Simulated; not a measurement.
The numbers below are computed, except where a source is named.
Task: Coulomb parameter of the 5f shell of the curium ion Cm2+ in the model configuration [Rn] 5f6 6d2, as a second difference U = [E(n + 0.25) + E(n - 0.25) - 2 E(n)] / (0.25)^2 with all orbitals relaxed. "Bare": the charge of the atom changes with n. "Screened": the 6d shell takes up the change at fixed total charge, which measures U(5f,5f) + U(6d,6d) - 2 U(5f,6d). Level of theory: scalar-relativistic Kohn-Sham, PBE, spin-unpolarised, spherical densities, finite nucleus; Fermi nuclear charge, rms radius 5.8153 fm (a radial shooting solver on a logarithmic mesh with Libxc functionals). Estimate both.

Result: U(bare) = 13.757 eV, U(screened by 6d) = 2.817 eV, against the Slater integral F0(5f,5f) = 21.153 eV with frozen orbitals.

Time and hardware: 5 timed runs behind this needed 0.19 to 0.2 s of wall time each (median 0.19 s), on one thread (processor not recorded).
